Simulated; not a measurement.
C₇H₇Cl₃HfO₂ (relaxed from a model of Hf(C5H4COOMe)Cl3, whose bonding it doesn't keep), 20 atoms. Hardware: 2 threads of AMD EPYC 7R13 on a shared host and a share (18 GiB) of an NVIDIA H100 80GB HBM3.

In the def2 sets Hf takes a core potential; there is no spin–orbit coupling. Correlated methods freeze 24 core orbitals; core or outer-core shells of Hf are correlated, in sets that lack core-valence functions. Single mean-field runs in def2-TZVP are fitted with def2-universal-jkfit.

Problem. How many basis functions does each of these runs have, and roughly what does it cost? LC-ωPBE (ω = 0.30 bohr⁻¹)/def2-SVP, charge 0 singlet, energy, from earlier orbitals; PBE-QIDH/def2-TZVP, charge 0 singlet, energy, from earlier orbitals; ωB97X-V/def2-TZVP, charge 1 doublet at the geometry of the charge 0 singlet, energy, from earlier orbitals; PBE-D4/def2-TZVP, charge 0 singlet, energy and forces, from earlier orbitals; PBE-D4/def2-TZVP, charge -1 doublet, energy, from earlier orbitals; PBE-D4/def2-SVP, charge 0 singlet, relaxation, 21 steps; r2SCAN-D4/def2-TZVP, charge 0 singlet, energy, from earlier orbitals; LC-ωPBE (ω = 0.10 bohr⁻¹)/def2-SVP, charge 0 singlet, energy, from earlier orbitals; LC-ωPBE (ω = 0.30 bohr⁻¹)/def2-SVP, charge -1 doublet at the geometry of the charge 0 singlet, energy, from earlier orbitals; HSE06-D4/def2-TZVP, charge 0 singlet, energy, from earlier orbitals; PBE-D4/def2-TZVP, charge -1 doublet at the geometry of the charge 0 singlet, energy, from earlier orbitals; PBE-D4/def2-SVP, charge 0 singlet, energy, from earlier orbitals.

Solution. Other jobs shared the machine, so times can vary by a factor of up to 3.

```json
{"run": "r2SCAN-D4/def2-TZVP, charge 0 singlet, energy, from earlier orbitals", "functions": "472", "fitting or Cholesky vectors": "1416", "wall time": "4.8 s", "peak host memory (GiB)": "1"}
{"run": "PBE-D4/def2-SVP, charge 0 singlet, energy, from earlier orbitals", "functions": "247", "fitting or Cholesky vectors": "2697", "wall time": "5.5 s", "peak host memory (GiB)": "0.89"}
{"run": "LC-ωPBE (ω = 0.10 bohr⁻¹)/def2-SVP, charge 0 singlet, energy, from earlier orbitals", "functions": "247", "fitting or Cholesky vectors": "2697", "wall time": "5.5 s", "peak host memory (GiB)": "0.91"}
{"run": "PBE-D4/def2-TZVP, charge 0 singlet, energy and forces, from earlier orbitals", "functions": "472", "fitting or Cholesky vectors": "1416", "wall time": "6 s", "peak host memory (GiB)": "0.97"}
{"run": "LC-ωPBE (ω = 0.30 bohr⁻¹)/def2-SVP, charge 0 singlet, energy, from earlier orbitals", "functions": "247", "fitting or Cholesky vectors": "2697", "wall time": "7 s", "peak host memory (GiB)": "0.9"}
{"run": "HSE06-D4/def2-TZVP, charge 0 singlet, energy, from earlier orbitals", "functions": "472", "fitting or Cholesky vectors": "1416", "wall time": "7.5 s", "peak host memory (GiB)": "0.96"}
{"run": "PBE-QIDH/def2-TZVP, charge 0 singlet, energy, from earlier orbitals", "functions": "472", "fitting or Cholesky vectors": "1416", "wall time": "8.5 s", "peak host memory (GiB)": "2"}
{"run": "PBE-D4/def2-TZVP, charge -1 doublet, energy, from earlier orbitals", "functions": "472", "fitting or Cholesky vectors": "1416", "wall time": "9.5 s", "peak host memory (GiB)": "1.1"}
{"run": "LC-ωPBE (ω = 0.30 bohr⁻¹)/def2-SVP, charge -1 doublet at the geometry of the charge 0 singlet, energy, from earlier orbitals", "functions": "247", "fitting or Cholesky vectors": "2697", "wall time": "10 s", "peak host memory (GiB)": "1.1"}
{"run": "PBE-D4/def2-TZVP, charge -1 doublet at the geometry of the charge 0 singlet, energy, from earlier orbitals", "functions": "472", "fitting or Cholesky vectors": "1416", "wall time": "11 s", "peak host memory (GiB)": "1.1"}
{"run": "ωB97X-V/def2-TZVP, charge 1 doublet at the geometry of the charge 0 singlet, energy, from earlier orbitals", "functions": "472", "fitting or Cholesky vectors": "1416", "wall time": "21 s", "peak host memory (GiB)": "1.4"}
{"run": "PBE-D4/def2-SVP, charge 0 singlet, relaxation, 21 steps", "functions": "247", "fitting or Cholesky vectors": "2697", "wall time": "56 s", "peak host memory (GiB)": "0.9"}
```
